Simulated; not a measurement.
GaH2(nPr) (C3H9Ga), 13 atoms. Hardware: 2 threads of Intel Xeon Platinum 8488C on a shared host.

Correlated methods freeze 12 core orbitals; core or outer-core shells of Ga are correlated, in sets that lack core-valence functions.

Q: How many basis functions does each of these runs have, and roughly what does it cost? CCSD(T)/def2-SVP, charge 0 singlet, energy, from earlier orbitals; PBE0-D4/def2-SVP, charge 0 singlet, energy with a search over starts; PBE0-D4/def2-TZVP, charge 0 singlet, energy, from earlier orbitals; PBE-D4/def2-SVP, charge 0 singlet, energy, from earlier orbitals; HF/STO-3G, charge 0 singlet, energy; PBE0-D4/def2-SVP, charge 0 singlet, relaxation, 4 steps; PBE0-D4/def2-SVP, charge 0 singlet, energy, from earlier orbitals; MP2/def2-TZVP, charge 0 singlet, energy, from earlier orbitals; B97M-V/def2-TZVP, charge 0 singlet, energy, from earlier orbitals; B2PLYP/def2-TZVP, charge 0 singlet, energy, from earlier orbitals; ωB97M-V/def2-TZVP, charge 0 singlet, energy, from earlier orbitals; PBE-D4/def2-TZVP, charge 0 singlet, energy and forces, from earlier orbitals.

A: Other jobs shared the machine, so times can vary by a factor of up to 3. A dash marks memory too small to be measured apart from the calling script's.

| run | functions | fitting or Cholesky vectors | wall time | peak host memory (GiB) |
| --- | --- | --- | --- | --- |
| HF/STO-3G, charge 0 singlet, energy | 42 | 518 | 0.3 s | – |
| PBE-D4/def2-SVP, charge 0 singlet, energy, from earlier orbitals | 119 | 1351 | 1.4 s | – |
| PBE0-D4/def2-SVP, charge 0 singlet, energy, from earlier orbitals | 119 | 1385 | 1.8 s | – |
| PBE0-D4/def2-SVP, charge 0 singlet, energy with a search over starts | 119 | 1385 | 2.6 s | – |
| PBE-D4/def2-TZVP, charge 0 singlet, energy and forces, from earlier orbitals | 195 | 1304 | 2.7 s | – |
| MP2/def2-TZVP, charge 0 singlet, energy, from earlier orbitals | 195 | 1362 | 3 s | – |
| PBE0-D4/def2-TZVP, charge 0 singlet, energy, from earlier orbitals | 195 | 1349 | 3.1 s | – |
| B2PLYP/def2-TZVP, charge 0 singlet, energy, from earlier orbitals | 195 | 1362 | 5.5 s | – |
| ωB97M-V/def2-TZVP, charge 0 singlet, energy, from earlier orbitals | 195 | 1339 | 9 s | 0.62 |
| B97M-V/def2-TZVP, charge 0 singlet, energy, from earlier orbitals | 195 | 1304 | 10 s | – |
| CCSD(T)/def2-SVP, charge 0 singlet, energy, from earlier orbitals | 119 | 1232 | 11 s | 0.68 |
| PBE0-D4/def2-SVP, charge 0 singlet, relaxation, 4 steps | 119 | 1330 | 13 s | – |
